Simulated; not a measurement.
A set of 12 reactions (substitution), with CCSD(T)/CBS values in kJ/mol:

```json
{"reaction": "`CC(F)(F)C(F)CF` + HCl → `CC(F)(F)Cl` + `FCCF`", "ΔE": "34.1"}
{"reaction": "`C#CB(C)F` + `N=CO` → `C#COC=N` + `CBF`", "ΔE": "164.9"}
{"reaction": "`C/N=C\\N` + HBr → `C/N=C\\Br` + NH₃", "ΔE": "8.0"}
{"reaction": "`N[C](=O)[SnH3]` + H₂S → `NC(=O)S` + `[SnH4]`", "ΔE": "6.8"}
{"reaction": "`CC(C)(C)[O][Ga]([Cl])[Cl]` + `[CH3][Nb](=[NH])([F])[Cl]` → `CC(C)(C)[N]=[Nb]([CH3])([F])[Cl]` + `[OH][Ga]([Cl])[Cl]`", "ΔE": "-44.9"}
{"reaction": "`C#C[SiH](F)F` + `FB[SeH]` → `C#C[Se]BF` + `F[SiH2]F`", "ΔE": "86.2"}
{"reaction": "`COC1[SiH2][SiH2]1` + HCl → `ClC1[SiH2][SiH2]1` + CH₃OH", "ΔE": "10.2"}
{"reaction": "`CC[NH][SnH3]` + H–F → `FC[NH][SnH3]` + CH₄", "ΔE": "2.2"}
{"reaction": "`CC(=O)CC(C)=O` + `[NH]=[W](=[NH])([OH])[OH]` → `C[O][W](=[NH])(=[NH])[OH]` + `CC(=O)CC=O`", "ΔE": "84.8"}
{"reaction": "`COC(N)N` + `NBF` → `CNBF` + `NC(N)O`", "ΔE": "-6.7"}
{"reaction": "`C[SiH](O)I` + `O[SiH2][SiH2]O` → `CO[SiH2][SiH2]O` + `O[SiH2]I`", "ΔE": "111.7"}
{"reaction": "`C#C[Se]C` + `O=CO` → `C#COC=O` + `C[SeH]`", "ΔE": "96.3"}
```

Program: an electronic-structure code. Geometries: PBE0-D4/def2-TZVP. ΔE: electronic, gas phase. CBS: MP2 limit from def2 TZ/QZ plus the TZ coupled-cluster correction, frozen cores. This one scheme is used for every species. Double bonds are as drawn, so ΔE can hold a change between cis and trans. DFT in def2-TZVPP. B3LYP here is the variant with VWN-RPA as its local correlation; programs differ in this. Elements past krypton have def2 core potentials. For Br, Ga, I, Nb, Se, Sn, W outer-core shells are correlated without core-valence functions, which leaves a few kJ/mol of doubt a bond. Scalar relativity is left out up to krypton. One conformer a species, not always the lowest. Close contacts that the SMILES don't draw, and that count in the energies: H···Si 1.61 Å in `ClC1[SiH2][SiH2]1`.

**Question.** Give the mean, mean absolute and largest difference (level minus CCSD(T)/CBS, kJ/mol) for: PBE-D4, r2SCAN-D4, B3LYP-D4, ωB97X-V, PBE0, MP2/def2-TZVPP, SCS-MP2/def2-TZVPP, CCSD/def2-TZVPP, HF/def2-QZVPP, MP2/def2-QZVPP, SCS-MP2/def2-QZVPP, HF/CBS(def2), MP2/CBS(def2), CCSD/CBS(def2). (Estimate.)

**Answer.** Computed: 
| level | mean | mean absolute | largest |
| --- | --- | --- | --- |
| PBE-D4 | -5.9 | 6.7 | -16.0 |
| r2SCAN-D4 | -2.3 | 6.3 | -20.1 |
| B3LYP-D4 | -4.9 | 7.0 | -19.2 |
| ωB97X-V | -2.0 | 8.1 | -18.1 |
| PBE0 | -4.2 | 6.4 | -13.8 |
| MP2/def2-TZVPP | -1.4 | 4.5 | -21.3 |
| SCS-MP2/def2-TZVPP | -3.3 | 4.7 | -14.6 |
| CCSD/def2-TZVPP | -0.7 | 3.5 | -6.1 |
| HF/def2-QZVPP | -3.5 | 11.7 | -23.2 |
| MP2/def2-QZVPP | -0.9 | 5.0 | -21.2 |
| SCS-MP2/def2-QZVPP | -2.6 | 3.5 | -14.7 |
| HF/CBS(def2) | -3.5 | 11.7 | -23.4 |
| MP2/CBS(def2) | -0.4 | 5.8 | -21.2 |
| CCSD/CBS(def2) | 0.4 | 1.4 | 4.1 |

The largest T1 diagnostic in the set is 0.020, for `[NH]=[W](=[NH])([OH])[OH]` (customary mark 0.02).

CCSD(T)/CBS is a level of theory with its own doubt, and the functionals carry their triple-zeta basis error, so these figures describe this set and don't rank the functionals.

Wall times of runs on species here (2 to 21 atoms): PBE-D4/def2-TZVPP single point (47 runs), 0.2 to 17 s each on 2 to 6 threads, plus one NVIDIA H100 GPU for 5 of the runs; B3LYP-D4/def2-TZVPP single point (47 runs), 0.25 to 19 s each on 2 to 6 threads, plus one NVIDIA H100 GPU for 5 of the runs; wB97X-V/def2-TZVPP single point (47 runs), 0.4 to 16 s each on 2 to 6 threads, plus one NVIDIA H100 GPU for 5 of the runs; CCSD(T)/def2-QZVPP single point (16 runs), 0.75 s to 9.2 min each on 2 to 4 threads, plus one NVIDIA H100 GPU for 5 of the runs; PBE0-D4/def2-TZVP relaxation (47 runs), 0.6 s to 2.4 min each on 2 to 6 threads, plus one NVIDIA H100 GPU for 5 of the runs; PBE0-D4/def2-TZVP vibrational analysis (37 runs), 1.2 s to 4.8 min each on 2 to 4 threads, plus one NVIDIA H100 GPU for one of the runs. They ran on various AMD EPYC, Arm Neoverse and Intel Xeon processors (where recorded). Some hosts and some GPUs were shared with other jobs. The program was a development build.
